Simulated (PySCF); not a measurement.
C₅H₇F, SMILES C[C@H]1CC=C1F. Heavy atoms are numbered as in [CH3:1][C@H:2]1[CH2:3][CH:4]=[C:5]1[F:6]. Hydrogens are named by the atom that carries them.

The structure is a stationary point at B3LYP-D3(BJ)/def2-SVP. The structure was generated by enumeration; whether it is a known compound was not checked.

Level of theory: PBE/def2-TZVP (PySCF).

Atomic charges (e), one atom of each kind:

| atom | Mulliken | Löwdin | meta-Löwdin | IAO |
|---|---|---|---|---|
| C1 (CH3) | -0.38 | -0.29 | ? | -0.43 |
| C2 (CH) | -0.02 | -0.22 | -0.09 | -0.12 |
| C3 (CH2) | -0.12 | -0.19 | -0.20 | -0.25 |
| C4 (CH) | -0.24 | -0.14 | ? | -0.23 |
| C5 | 0.17 | -0.30 | 0.25 | 0.27 |
| F6 | -0.16 | 0.22 | ? | -0.24 |
| H on C1 | 0.12 | 0.13 | 0.12 | 0.15 |
| H on C2 | 0.08 | 0.15 | ? | 0.14 |
| H on C3 | 0.09 | 0.13 | ? | 0.14 |
| H on C4 | 0.11 | 0.13 | 0.13 | 0.15 |

Some entries are withheld; supply them. (Estimate from the structure and the level; the computed values follow.)


- C1 (CH3), meta-Löwdin: -0.35
- C4 (CH), meta-Löwdin: -0.20
- F6, meta-Löwdin: -0.23
- H on C2, meta-Löwdin: 0.11
- H on C3, meta-Löwdin: 0.11

Computed Mayer and Wiberg (Löwdin basis) orders of the bonds:
| bond | Mayer | Wiberg |
|---|---|---|
| C1–C2 | 0.94 | 1.26 |
| C2–C3 | 1.03 | 1.06 |
| C3–C4 | 1.02 | 1.17 |
| C2–C5 | 1.06 | 1.12 |
| C4–C5 | 1.75 | 1.90 |
| C5–F6 | 1.13 | 1.80 |
